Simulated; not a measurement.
Two structures, one formula

Two relaxed structures of CH$_{4}$BClSi, closed shell (PBE0-D4/def2-TZVP; forces vanish, vibrations not checked).

A:

```tsv
atom	x (Å)	y (Å)	z (Å)
C1	0.3775	0.4311	0.4467
B2	-0.1268	1.2646	-0.7026
Si3	0.0302	-1.2400	0.5418
Cl4	-1.0540	-2.2652	-0.8166
H5	-0.7838	0.7669	-1.5744
H6	0.9759	0.8404	1.2583
H7	0.1183	2.4364	-0.7668
H8	0.4546	-2.1778	1.6023
```

B:

```xyz
8
angstrom
C -0.0217 1.4664 -0.3254
B 0.1898 -0.0054 -0.0255
Si -0.1976 -1.7062 0.6749
Cl -0.5337 -3.0979 -0.8265
H -1.0090 1.6376 -0.7702
H -0.0268 2.0012 0.6354
H 0.7465 1.9115 -0.9619
H 0.8524 -2.2072 1.5992
```

Computed with an electronic-structure code (basis: def2-TZVPP); correlated methods freeze the cores. B3LYP uses VWN-RPA correlation.

Which structure is lower at CCSD(T), and by how much? (To be estimated.)

By the calculation: A, by 23.23 kcal/mol (electronic energy, against the other). By their contacts, A is CH₄BClSi ([BH2][CH][SiH][Cl]) and B is CH₄BClSi ([CH3][B][SiH][Cl]).

All methods give the same order:

| method | E(B) − E(A) (kcal/mol) |
| --- | --- |
| PBE-D4 | 20.70 |
| r2SCAN-D4 | 23.07 |
| PBE0-D4 | 22.38 |
| B3LYP-D4 | 24.36 |
| wB97M-V | 26.12 |
| HF | 27.97 |
| MP2 | 28.91 |
| CCSD | 23.81 |
| CCSD(T) | 23.23 |

The T1 diagnostic stays at or below 0.017. The restricted Hartree–Fock reference is unstable towards an unrestricted one at one or more of these structures. A large double-excitation amplitude points to some diradical character; no triplet was computed.

Labels in which every atom is bracketed show which atoms are joined, not bond orders.

For scale, one of the runs: CCSD(T)/def2-TZVPP, 202 basis functions, launched by `dft run in.yaml --threads 2 --pin off --events-out ev --progress --plain --max-ram 4352MiB`. Hardware: 2 CPU threads of an Intel Xeon Platinum 8259CL, shared host. Wall time 81 s; peak host memory 2.4 GiB.
